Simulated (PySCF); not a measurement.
A PySCF script (with the pyscf-properties extension) for the NMR shieldings of SMILES [H][Ge]([H])([CH2]C)[CH2]C, C4H12Ge, on a PBE0-D3(BJ)/def2-SVP geometry:

```python
import basis_set_exchange as bse
import numpy as np
from pyscf import gto, dft
from pyscf.prop import nmr

atoms = """
Ge   -0.416475   -0.008706   -0.288828
C    -0.450542   -0.039261    1.673222
C    -1.846038    0.102117    2.268049
H     0.210435    0.768813    2.029502
H     0.017581   -0.984064    1.996554
H    -1.825423    0.082530    3.369675
H    -2.321255    1.048478    1.965280
H    -2.510842   -0.712401    1.939745
C     1.422678   -0.043490   -0.972403
C     1.519145   -0.036376   -2.492605
H     1.914252   -0.937528   -0.553276
H     1.950212    0.825153   -0.543565
H     2.565877   -0.044807   -2.836560
H     1.023504   -0.915367   -2.934899
H     1.041101    0.856790   -2.925694
H    -1.130966    1.267898   -0.795435
H    -1.191794   -1.230367   -0.838521
"""
names = {"Ge": "pcSseg-2", "C": "pcSseg-1", "H": "pcSseg-1"}
basis = {el: gto.basis.parse(bse.get_basis(n, elements=[el], fmt="nwchem")) for el, n in names.items()}
mol = gto.M(atom=atoms, basis=basis, charge=0, verbose=0)
mf = dft.RKS(mol, xc="PBE0")
mf.grids.level = 2
mf.grids.alignment = dft.numint.BLKSIZE   # the property module wants whole blocks of grid points
mf.conv_tol = 1e-9
mf.kernel()

calc = nmr.RKS(mf)   # GIAO
C = mf.mo_coeff
Co = C[:, mf.mo_occ > 0]
resp = mf.gen_response(singlet=True, hermi=2)
def vind(x):   # induced exchange potential for any number of trial vectors
    d = np.einsum("pi,xij,qj->xpq", C, 2 * x.reshape(-1, C.shape[1], Co.shape[1]), Co, optimize=True)
    return np.einsum("xpq,pi,qj->xij", resp(d - d.transpose(0, 2, 1)), C, Co, optimize=True).ravel()
mo1, _ = nmr.rhf.solve_mo1(calc, with_cphf=vind)
sigma = calc.kernel(mo1)
for i, s in enumerate(sigma):   # ppm
    w = np.linalg.eigvalsh((s + s.T) / 2)
    print("%2d %-2s iso %8.1f  s11 %8.1f  s22 %8.1f  s33 %8.1f" % (i, mol.atom_pure_symbol(i), w.mean(), *w))
```

**Question.** What are the results?

**Answer.** 
```
 0 Ge iso   1431.5  s11   1328.9  s22   1402.1  s33   1563.5
 1 C  iso    176.7  s11    170.0  s22    172.2  s33    187.8
 2 C  iso    171.8  s11    162.9  s22    165.3  s33    187.0
 3 H  iso     30.5  s11     24.7  s22     30.1  s33     36.8
 4 H  iso     30.5  s11     24.9  s22     29.8  s33     36.8
 5 H  iso     29.9  s11     24.6  s22     27.0  s33     38.0
 6 H  iso     30.2  s11     25.3  s22     28.8  s33     36.5
 7 H  iso     30.2  s11     25.3  s22     28.7  s33     36.6
 8 C  iso    176.7  s11    169.9  s22    172.2  s33    187.9
 9 C  iso    171.8  s11    163.3  s22    165.1  s33    187.1
10 H  iso     30.5  s11     24.8  s22     30.0  s33     36.8
11 H  iso     30.5  s11     24.8  s22     29.9  s33     36.8
12 H  iso     29.9  s11     24.6  s22     27.0  s33     38.0
13 H  iso     30.2  s11     25.3  s22     28.7  s33     36.6
14 H  iso     30.2  s11     25.3  s22     28.8  s33     36.6
15 H  iso     27.5  s11     21.3  s22     23.5  s33     37.5
16 H  iso     27.4  s11     21.3  s22     23.4  s33     37.6
```

These numbers come from an equivalent density-fitted implementation of the same equations, which agrees with the script to about 0.01 ppm for H and up to a few tenths of a ppm for heavy atoms, so last digits may differ.

**Question.** Turn these shieldings into chemical shifts. Shifts are taken against calculated references (same method and geometry level): TMS for 13C (184.41 ppm) and 1H (31.27 ppm).

**Answer.** Averaging equivalent atoms: C 2/9: 12.6; C 1/8: 7.7; H 15/16: 3.82; H 5/6/7/12/13/14: 1.16; H 3/4/10/11: 0.76 ppm. No reference was computed at this level for Ge. 

Relativistic effects, spin–orbit coupling among them, are left out; they matter for Ge and for the light atoms bonded to it.

Size and cost of the density-fitted run: 191 basis functions, 32 s wall time on 1 thread of an Arm Neoverse V2, shared host; peak memory 1.1 GiB.
